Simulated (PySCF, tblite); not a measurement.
Isomers of C6H14Ge. All values are computed: GFN2-xTB (tblite) harmonic vibrations without scaling, gas phase. This tight-binding method is rough: wavenumbers can miss measured ones by several per cent, in bad cases by 10 to 20. Modes of hydrogen on germanium can be 10 to 20 % off. One conformer each.

Electronic energies: PBE0-D3(BJ)/def2-SVP at its own geometries (PySCF, gas phase).

```csv
SMILES,"electronic energy, lowest = 0 (kJ/mol)"
C=[C](C)[GeH2][CH](C)C,36.0
C=C(C)[C@@H](C)[CH2][GeH3],37.4
CC[C@@H]1C[CH2][Ge@H]1[CH3],0.0
```

Q: How do GFN2-xTB zero-point energies change the relative energies?

A: 
```json
{"SMILES": "CC[C@@H]1C[CH2][Ge@H]1[CH3]", "ZPE (kJ/mol)": "471.4", "of it from modes above 1550 cm⁻¹": "243.9", "electronic (kJ/mol)": "0.0", "with ZPE, lowest = 0 (kJ/mol)": "0.0", "lowest mode (cm⁻¹)": "74", "rings": "1"}
{"SMILES": "C=[C](C)[GeH2][CH](C)C", "ZPE (kJ/mol)": "459.9", "of it from modes above 1550 cm⁻¹": "249.1", "electronic (kJ/mol)": "36.0", "with ZPE, lowest = 0 (kJ/mol)": "24.4", "lowest mode (cm⁻¹)": "24", "rings": "0"}
{"SMILES": "C=C(C)[C@@H](C)[CH2][GeH3]", "ZPE (kJ/mol)": "458.0", "of it from modes above 1550 cm⁻¹": "245.4", "electronic (kJ/mol)": "37.4", "with ZPE, lowest = 0 (kJ/mol)": "24.0", "lowest mode (cm⁻¹)": "45", "rings": "0"}
```

The zero-point energies span 13.4 kJ/mol, from `C=C(C)[C@@H](C)[CH2][GeH3]` to `CC[C@@H]1C[CH2][Ge@H]1[CH3]`. The lowest isomer stays, but the order above it changes.

Q: And how do the electronic energies of GFN2-xTB itself compare?

A: `CC[C@@H]1C[CH2][Ge@H]1[CH3]` 16.8; `C=[C](C)[GeH2][CH](C)C` 40.4; `C=C(C)[C@@H](C)[CH2][GeH3]` 0.0 kJ/mol, lowest = 0. Against the energies above, taken from the same isomer `CC[C@@H]1C[CH2][Ge@H]1[CH3]`, the largest difference is 54.2 kJ/mol. The two levels were optimised apart and needn't hold the same conformer.

Wall-clock times with 21 atoms in the input: PBE0-D3(BJ)/def2-SVP geometry optimisation in PySCF (3 runs), 2 to 3.5 min each. They ran on one thread of various Arm Neoverse and Intel Xeon processors. Each time covers all that its run computed. The hosts were shared with other jobs.
